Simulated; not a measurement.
Values are calculated unless marked as measured or tabulated.
Species: Ra72+. Configuration: [Ne] 3s2 3p3 6f1 (not the ground configuration). Code: a radial shooting solver on a logarithmic mesh with Libxc functionals. Model: Dirac Kohn-Sham, LDA (Slater exchange, Perdew-Wang correlation), spin-unpolarised, spherical densities, finite nucleus; open shells are shared between the two j in proportion to 2j + 1; Fermi nuclear charge, rms radius 5.7211 fm.

Radial electron density D(r) = 4 pi r^2 rho(r):

```
   r/bohr * D(r) (the largest magnitude, 148, reaches the edge; | marks zero)
0.0009576 |     *
 0.001088 |       *
 0.001237 |        *
 0.001406 |          *
 0.001611 |            *
 0.001831 |              *
 0.002081 |                *
 0.002365 |                   *
 0.002688 |                      *
 0.003055 |                         *
   0.0035 |                             *
 0.003977 |                                *
 0.004521 |                                    *
 0.005138 |                                       *
 0.005839 |                                          *
  0.00669 |                                             *
 0.007604 |                                               *
 0.008642 |                                                *
 0.009822 |                                                *
  0.01116 |                                               *
  0.01279 |                                             *
  0.01454 |                                            *
  0.01652 |                                          *
  0.01878 |                                        *
  0.02134 |                                        *
  0.02445 |                                          *
  0.02779 |                                            *
  0.03158 |                                                *
   0.0359 |                                                    *
   0.0408 |                                                      *
  0.04637 |                                                     *
  0.05312 |                                                 *
  0.06038 |                                          *
  0.06862 |                                 *
  0.07799 |                         *
  0.08864 |                    *
   0.1016 |                 *
   0.1154 |                 *
   0.1312 |                 *
   0.1491 |               *
   0.1695 |            *
   0.1942 |        *
   0.2207 |    *
   0.2508 | *
    0.285 |*
    0.324 |*
   0.3712 *
   0.4218 *
   0.4794 *
   0.5449 *
   0.6193 |*
   0.7039 |*
   0.8064 |*
   0.9166 *
    1.042 *
    1.184 *
    1.346 *
    1.542 *
```

D(r) has 4 maxima, at r = 0.00936, 0.0425, 0.125, 0.698 bohr, and minima at 0.0203, 0.110, 0.479 bohr, inside which lie 2.12, 10.77, 15.23 electrons.

The run behind this took 0.05 s of wall time on one thread (processor not recorded).
